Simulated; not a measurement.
Values are calculated unless marked as measured or tabulated.
All-electron atom: the barium ion Ba4+ in [Kr] 4d10 5s2 5p4. Code: a radial shooting solver on a logarithmic mesh with Libxc functionals. Model: scalar-relativistic Kohn-Sham, r2SCAN, spin-polarised, spherical densities, finite nucleus; open shells are filled with parallel spins first (spin-orbit coupling, left out, can overturn this in heavy ions); meta-GGA in the generalised Kohn-Sham scheme; Fermi nuclear charge, rms radius 4.8378 fm.

Unscreened Slater integrals over Kohn-Sham orbitals (hartree). They are taken over the spin-up orbitals. Empty in this configuration: 4f.

| integral | value |
|---|---|
| F0(5p,5p) | 0.50680 |
| F2(5p,5p) | 0.27740 |
| F0(5p,5s) | 0.53366 |
| G1(5p,5s) | 0.36315 |
| F0(5p,4d) | 0.62555 |
| F2(5p,4d) | 0.18735 |
| G1(5p,4d) | 0.055975 |
| G3(5p,4d) | 0.054139 |
| F0(5p,4f) | 0.57792 |
| F2(5p,4f) | 0.23417 |
| G2(5p,4f) | 0.14831 |
| G4(5p,4f) | 0.11127 |
| F0(5s,5s) | 0.56723 |
| F0(5s,4d) | 0.68832 |
| G2(5s,4d) | 0.080577 |
| F0(5s,4f) | 0.62670 |
| G3(5s,4f) | 0.15507 |
| F0(4d,4d) | 1.1286 |
| F2(4d,4d) | 0.57509 |
| F4(4d,4d) | 0.38413 |
| F0(4d,4f) | 0.90676 |
| F2(4d,4f) | 0.41748 |
| F4(4d,4f) | 0.26217 |
| G1(4d,4f) | 0.49255 |
| G3(4d,4f) | 0.30323 |
| G5(4d,4f) | 0.21276 |
| F0(4f,4f) | 0.76879 |
| F2(4f,4f) | 0.35617 |
| F4(4f,4f) | 0.22146 |
| F6(4f,4f) | 0.15873 |

Derived for the open shells (J is the average intra-shell exchange parameter used in DFT+U). 5p: J = F2/5 = 0.05548 hartree.

Run time: the calculation behind this needed 0.27 s of wall time on one thread (processor not recorded).
